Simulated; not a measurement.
Values are calculated unless marked as measured or tabulated.
Problem. Np, configuration [Rn] 5f4 6d1 7s1 6f1 (not the ground configuration). Code: a radial shooting solver on a logarithmic mesh with Libxc functionals. Model: scalar-relativistic Kohn-Sham, LDA (Slater exchange, Perdew-Wang correlation), spin-polarised, spherical densities, point nucleus; open shells are filled with parallel spins first (spin-orbit coupling, left out, can overturn this in heavy ions). Some entries of the table are withheld. Estimate them.

| orbital | occ. | eigenvalue (eV) | <1/r> (bohr^-1) |
|---|---|---|---|
| 1s up | 1 | -119146.1 | 125.4 |
| 1s down | 1 | -119146.1 | 125.4 |
| 2s up | 1 | -22374.92 | 29.55 |
| 2s down | 1 | -22374.89 | 29.55 |
| 2p up | 3 | -18511.69 | 24.48 |
| 2p down | 3 | -18511.66 | 24.48 |
| 3s up | 1 | -5673.180 | 10.87 |
| 3s down | 1 | -5672.804 | 10.87 |
| 3p up | 3 | -4604.482 | 9.454 |
| 3p down | 3 | -4604.094 | 9.454 |
| 3d up | 5 | -3695.142 | 8.763 |
| 3d down | 5 | -3694.824 | 8.763 |
| 4s up | 1 | -1458.295 | 4.749 |
| 4s down | 1 | -1458.000 | 4.749 |
| 4p up | 3 | -1109.508 | 4.161 |
| 4p down | 3 | -1109.235 | 4.161 |
| 4d up | 5 | -764.9003 | 3.759 |
| 4d down | 5 | -764.6006 | 3.759 |
| 4f up | 7 | -401.3439 | 3.418 |
| 4f down | 7 | -400.9307 | 3.418 |
| 5s up | 1 | -330.7754 | 2.151 |
| 5s down | 1 | -329.4546 | 2.156 |
| 5p up | 3 | -222.1560 | 1.850 |
| 5p down | 3 | -220.4753 | 1.855 |
| 5d up | 5 | -109.7029 | 1.536 |
| 5d down | 5 | -107.6518 | 1.541 |
| 6s up | 1 | -55.3751 | 0.9220 |
| 6s down | 1 | -53.0919 | 0.9185 |
| 6p up | 3 | -29.1998 | 0.7295 |
| 6p down | 3 | -27.1778 | 0.7247 |
| 5f up | 4 | -9.5505 | 0.9654 |
| 7s up | 1 | -8.3282 | 0.3448 |
| 5f down | 0 | -7.3004 | 0.9588 |
| 7s down | 0 | -6.9339 | 0.3327 |
| 6d up | 1 | (1) | 0.4424 |
| 6d down | 0 | (2) | 0.4283 |
| 6f up | 1 | -0.4524 | (3) |
| 6f down | 0 | -0.3130 | (4) |

Solution. 
(1) 6d up eigenvalue (eV): -6.7999
(2) 6d down eigenvalue (eV): -5.2150
(3) 6f up <1/r> (bohr^-1): 0.07004
(4) 6f down <1/r> (bohr^-1): 0.06322

The calculation behind this took 0.32 s of wall time on one thread (processor not recorded).
